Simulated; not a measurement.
Species: C3H8S, charge 0, multiplicity 1. SMILES: CCCS
Structure (B3LYP-D3(BJ)/def2-TZVP minimum search):
```xyz
12

C     -2.4057     0.1959    -0.1095
C     -0.9818     0.3628     0.4177
C      0.0462    -0.3022    -0.4884
S      1.7678    -0.2020     0.1171
H     -2.6783    -0.8597    -0.1806
H     -3.1274     0.6822     0.5488
H     -2.5142     0.6342    -1.1043
H     -0.7434     1.4264     0.5089
H     -0.8972    -0.0589     1.4217
H     -0.0003     0.1052    -1.4992
H     -0.1489    -1.3738    -0.5657
H      1.8724     1.1370     0.0777
```

Computed values are from the program. Cores are frozen in the correlated levels unless marked. Open shells are spin-unrestricted. Spin-orbit coupling is left out. No relativistic terms. CBS(X,Y): correlation extrapolated as X^-3; Hartree-Fock from the larger set. The bracket is a focal-point correction in the basis named.

Problem. What is the dipole moment at CCSD(T)/aug-cc-pV(D+d)Z?

Solution. 1.70 D.

Problem. What is the T1 diagnostic at CCSD/aug-cc-pV(T+d)Z?

Solution. 0.009.

Problem. What is the total energy at RI-MP2/CBS(aug-cc-pV(T+d)Z,aug-cc-pV(Q+d)Z)+[CCSD(T)-MP2]/aug-cc-pV(T+d)Z?

Solution. -516.7482 Eh.

Problem. What is the atomisation energy De at RI-MP2/CBS(aug-cc-pV(T+d)Z,aug-cc-pV(Q+d)Z)+[CCSD(T)-MP2]/aug-cc-pV(T+d)Z?

Solution. 1064.8 kcal/mol.
